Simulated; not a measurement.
Values are calculated unless marked as measured or tabulated.
Task: All-electron atom: the plutonium ion Pu2+ in [Rn] 5f(up 3, down 3) 7s(up 0, down 0) (spins set by hand, not the high-spin state). Code: a radial shooting solver on a logarithmic mesh with Libxc functionals. Model: scalar-relativistic Kohn-Sham, BLYP, spin-polarised, spherical densities, point nucleus. Some entries of the table are withheld. Estimate them.

orbital,occ.,eigenvalue (hartree),<r^2> (bohr^2)
1s,2,-4499.359,0.0002455
2s,2,-848.5615,0.003659
2p,6,-698.9599,0.003316
3s,2,-216.0358,0.02345
3p,6,-174.7594,0.02540
3d,10,-140.3025,0.02119
4s,2,-56.04504,0.1078
4p,6,-42.58521,0.1267
4d,10,-29.50330,0.1378
4f,14,-15.78396,0.1354
5s,2,-12.88026,0.4560
5p,6,-8.67455,0.5832
5d,10,-4.37420,0.8084
6s,2,(1),2.239
6p,6,-1.30745,(2)
5f,6,-0.55358,2.422
7s,0,-0.54343,13.56

Result: 
(1) 6s eigenvalue (hartree): -2.28902
(2) 6p <r^2> (bohr^2): 3.513

Timing: the calculation behind this took 0.51 s on one thread (processor not recorded).
